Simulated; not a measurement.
Charge is removed step by step from the 6s down level of No2+, starting from [Xe] 4f14 5d10 5f14 6s(up 1, down 1) 6p6. Method: scalar-relativistic Kohn-Sham, r2SCAN, spin-polarised, spherical densities, finite nucleus; meta-GGA in the generalised Kohn-Sham scheme; Fermi nuclear charge, rms radius 5.9 fm (estimated from 0.836 A^(1/3) + 0.57 fm); computed with a radial shooting solver on a logarithmic mesh with Libxc functionals.

[
 {"removed (e)": "0", "E - E(0) (eV)": "0.000", "eigenvalue (eV)": "-80.192", "E minus straight line (eV)": "0.000"},
 {"removed (e)": "0.1", "E - E(0) (eV)": "8.075", "eigenvalue (eV)": "-81.562", "E minus straight line (eV)": "-0.627"},
 {"removed (e)": "0.2", "E - E(0) (eV)": "16.288", "eigenvalue (eV)": "-82.940", "E minus straight line (eV)": "-1.117"},
 {"removed (e)": "0.3", "E - E(0) (eV)": "24.639", "eigenvalue (eV)": "-84.326", "E minus straight line (eV)": "-1.468"},
 {"removed (e)": "0.4", "E - E(0) (eV)": "33.129", "eigenvalue (eV)": "-85.720", "E minus straight line (eV)": "-1.681"},
 {"removed (e)": "0.5", "E - E(0) (eV)": "41.759", "eigenvalue (eV)": "-87.121", "E minus straight line (eV)": "-1.754"},
 {"removed (e)": "0.6", "E - E(0) (eV)": "50.529", "eigenvalue (eV)": "-88.529", "E minus straight line (eV)": "-1.686"},
 {"removed (e)": "0.7", "E - E(0) (eV)": "59.440", "eigenvalue (eV)": "-89.943", "E minus straight line (eV)": "-1.478"},
 {"removed (e)": "0.8", "E - E(0) (eV)": "68.493", "eigenvalue (eV)": "-91.363", "E minus straight line (eV)": "-1.128"},
 {"removed (e)": "0.9", "E - E(0) (eV)": "77.688", "eigenvalue (eV)": "-92.789", "E minus straight line (eV)": "-0.635"},
 {"removed (e)": "1", "E - E(0) (eV)": "87.026", "eigenvalue (eV)": "-94.220", "E minus straight line (eV)": "0.000"}
]

Removing the whole electron costs 87.026 eV by Delta-SCF, against 80.192 eV from minus the eigenvalue at the starting occupation. Slater's transition state (half an electron removed) gives 87.121 eV. Integrating minus the eigenvalue over the occupation (Janak's theorem) gives 87.149 eV. In this scalar-relativistic scheme the density is built from large components alone, so the theorem holds only approximately. The mean slope of the eigenvalue, de/dn, is 14.0 eV per electron.

Cost: 11 timed runs behind this took 0.23 to 0.27 s of wall time each (median 0.26 s), on one thread (processor not recorded).
